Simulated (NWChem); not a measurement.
```csv
,SMILES,formula,geometry optimised at
A,[SiH2]([AsH2])C,CH7AsSi,PBE0/def2-SVP
B,C=COB(N)F,C2H5BFNO,PBE0/def2-SVP
C,C=C[SiH](F)Cl,C2H4ClFSi,PBE0/def2-SVP
D,[OH][Be][F],BeHOF,PBE-D3(BJ)/def2-SVP
```

Problem. Rank by dipole moment, lowest first, as NWChem gives it at B3LYP/aug-cc-pVDZ. Flexible species stand in one conformer each, which need not be the lowest.

Solution. A (1.19 D), D (2.11 D), C (2.55 D), B (2.93 D)
